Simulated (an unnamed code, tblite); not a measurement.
Removing and adding an electron: Au(CO)(SeMe) (C₂H₃AuOSe). Total charge 0; singlet. Geometry: PBE-D4/def2-SVP. The unnamed code, gas phase; energy differences of separate SCF runs; the oxidised species was run as a doublet alone; the reduced species was run as a doublet alone.

Cartesian coordinates in Å:
```
Au 0.427 1.396 -0.518
C -0.055 3.231 -0.133
O -0.362 4.313 0.113
Se 1.053 -0.866 -1.031
C -0.113 -1.864 0.226
H 0.116 -1.597 1.273
H 0.113 -2.935 0.064
H -1.180 -1.679 0.006
```

In the def2 sets Au takes a core potential; there is no spin–orbit coupling. The xTB rows come from tblite. LC-ωPBE has ω = 0.4 bohr⁻¹. Correlated methods freeze 12 core orbitals; core or outer-core shells of Au, Se are correlated, in sets that lack core-valence functions. The rows differ in basis, and correlated rows in double-zeta sets carry the largest basis error.

Problem. Estimate orbital energies and vertical ionisation energies and electron affinities at: GFN1-xTB; GFN2-xTB; HF/def2-SVP; LDA (SPW92)/def2-TZVP; PBE-D4/def2-TZVP; PBE-D4/def2-TZVPD; r2SCAN-D4/def2-TZVP; r2SCAN-D4/def2-TZVPD; B97M-V/def2-TZVP; PBE0-D4/def2-TZVP; PBE0-D4/def2-TZVPD; LC-ωPBE/def2-TZVP; ωB97M-V/def2-TZVP; PBE-QIDH/def2-TZVP; MP2/def2-SVP; CCSD(T)/def2-SVP.

Solution. 
| level | −HOMO (eV) | vertical IE (eV) | −LUMO (eV) | vertical EA (eV) | HOMO–LUMO gap (eV) | IE − EA (eV) | remarks |
| --- | --- | --- | --- | --- | --- | --- | --- |
| GFN1-xTB | 10.21 | 13.57 | 8.65 | 5.30 | 1.56 | 8.27 | – |
| GFN2-xTB | 9.79 | 12.53 | 9.09 | 5.43 | 0.71 | 7.10 | – |
| HF/def2-SVP | – | 6.64 | – | – | – | – | – |
| LDA (SPW92)/def2-TZVP | 5.39 | 8.28 | 3.44 | – | 1.95 | – | – |
| PBE-D4/def2-TZVP | 5.18 | 7.99 | 3.18 | – | 1.99 | – | – |
| PBE-D4/def2-TZVPD | 5.22 | – | 3.23 | 0.66 | 2.00 | – | HOMO above zero (-1 doublet) |
| r2SCAN-D4/def2-TZVP | 5.35 | 7.99 | 3.05 | – | 2.30 | – | – |
| r2SCAN-D4/def2-TZVPD | 5.39 | – | 3.09 | 0.66 | 2.30 | – | HOMO above zero (-1 doublet) |
| B97M-V/def2-TZVP | 5.33 | 7.90 | 3.01 | – | 2.32 | – | – |
| PBE0-D4/def2-TZVP | 6.05 | 7.92 | 2.36 | – | 3.69 | – | – |
| PBE0-D4/def2-TZVPD | 6.09 | – | 2.40 | 0.67 | 3.70 | – | HOMO above zero (-1 doublet) |
| LC-ωPBE/def2-TZVP | 8.42 | 7.85 | 0.27 | – | 8.14 | – | – |
| ωB97M-V/def2-TZVP | 8.01 | 7.83 | 0.46 | – | 7.54 | – | – |
| PBE-QIDH/def2-TZVP | – | 7.92 | – | – | – | – | test for broken spin undecided (singlet) |
| MP2/def2-SVP | – | 7.66 | – | – | – | – | – |
| CCSD(T)/def2-SVP | – | 7.51 | – | – | – | – | – |

Relaxing the reduced species (PBE-D4/def2-SVPD) changes its energy by -0.14 eV at PBE-D4/def2-TZVPD, so the adiabatic electron affinity to this nearest minimum is 0.80 eV. At PBE0-D4/def2-TZVPD it is 0.79 eV. The highest occupied level of the relaxed charge -1 doublet lies above zero (up to 1.19 eV). By energy differences its removal costs 0.80 eV (each at its own geometry, to the charge 0 singlet, at PBE-D4/def2-TZVPD); the vertical value is larger still, so the positive level points to self-interaction error.     A HOMO above zero means that the electron is unbound at that level or that self-interaction error raises the level; the energy of removing that electron tells which. Raw xTB energy differences between charge states are shifted by several eV; the methods need an empirical correction for them.

Timing (inputs of 8 atoms), wall time on Arm Neoverse V1: LC-wPBE/def2-TZVP single point in the unnamed code (2 runs), 5.5 to 9.5 s each on 2 threads; PBE-D4/def2-TZVPD single point in the unnamed code (3 runs), 6.5 to 14 s each on 2 threads; r2SCAN-D4/def2-TZVPD single point in the unnamed code (2 runs), 11 to 30 s each on 2 threads; PBE0-D4/def2-TZVPD single point in the unnamed code (2 runs), 9.5 to 44 s each on 2 threads; CCSD(T)/def2-SVP single point in the unnamed code (2 runs), 48 s to 3.2 min each on 2 threads. The times give a sense of scale, and aren't a controlled comparison. The hosts were shared, so the times are rough. The unnamed code was a development build.
